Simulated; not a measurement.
One start relaxed at several levels (unnamed code in def2-TZVP with def2 ECPs; no orbitals frozen; the program runs unrestricted): RhH, multiplicity 5.

```xyz
2

Rh    -0.0222    -0.0233    -0.8629
H      0.0222     0.0233     0.8629
```
Charge 0, spin multiplicity 5.

MP2 started from a stationary point reached with r2SCANh/def2-TZVP with def2 ECPs; CCSD(T) started from a stationary point reached with r2SCANh/def2-TZVP with def2 ECPs. Bonds are judged by distance (1.2 times the sum of covalent radii, 1.32 for bridging hydrogen, 1.5 where pieces are held stiffly; atoms across a flat four-ring of two O, N, S or halogen bridges, and doubly bridged s-block atoms, are not joined).

The multiplicity alone is fixed; the levels may sit in different spatial states.

| level | first stationary point | lowering from it (kcal/mol) | final structure | point group | Rh–H bonds (Å) | lowest mode (cm⁻¹) | rough cost (core-s, shared machine) |
|---|---|---|---|---|---|---|---|
| r2SCANh | minimum | 0.0 | same bonds | C∞v | 1.721 | 1510 | 50 |
| CAM-B3LYP | minimum | 0.0 | same bonds | C∞v | 1.724 | 1537 | 30 |
| MP2 | minimum | 0.0 | same bonds | C∞v | 1.647 | 1837 | 20 (from a pre-relaxed start) |
| CCSD(T) | minimum | 0.0 | same bonds | C∞v | 1.691 | 1683 | 300 (from a pre-relaxed start) |

Spin–orbit coupling is left out, which matters for heavy atoms.
r2SCANh: At this level the state lies 50.7 kcal/mol above the end found at multiplicity 3.
r2SCANh, CAM-B3LYP: At the end point <S²> = 6.00.
CAM-B3LYP: At this level the state lies 54.7 kcal/mol above the end found at multiplicity 3.
MP2: At this level the state lies 50.0 kcal/mol above the end found at multiplicity 3.
MP2, CCSD(T): At the end point <S²> of the reference = 6.01.
CCSD(T): At this level the state lies 46.6 kcal/mol above the end found at multiplicity 3.
CCSD(T): Frozen orbitals beyond the core potentials: 0.
